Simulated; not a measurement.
Cf97+, configuration 1s1.

Method: Dirac Kohn-Sham, exchange-only PBE, spin-unpolarised, spherical densities, finite nucleus; Fermi nuclear charge, rms radius 5.84 fm (estimated from 0.836 A^(1/3) + 0.57 fm); computed with a radial shooting solver on a logarithmic mesh with Libxc functionals.

Energy parts (Ry):
part                   energy
total             -11266.6594
kinetic            15919.9075
electron-nucleus  -27198.7843
Hartree               78.5678
exchange             -66.3504

Orbitals (lengths in bohr, moments of r in powers of bohr):
[
 {"orbital": "1s1/2", "occ.": "1", "eigenvalue (Ry)": "-11204.92", "<r>": "0.01229"}
]

The highest occupied level is 1s1/2 at -152451 eV. The density falls to 0.001 e/bohr^3 at r = 0.09 bohr. Summed over all electrons, <r^2> = 0.0002138 bohr^2, which gives a Langevin (diamagnetic) susceptibility term of -0.000169 x 10^-6 cm^3/mol.

Cost: the calculation behind this took 0.01 s on one thread (processor not recorded).
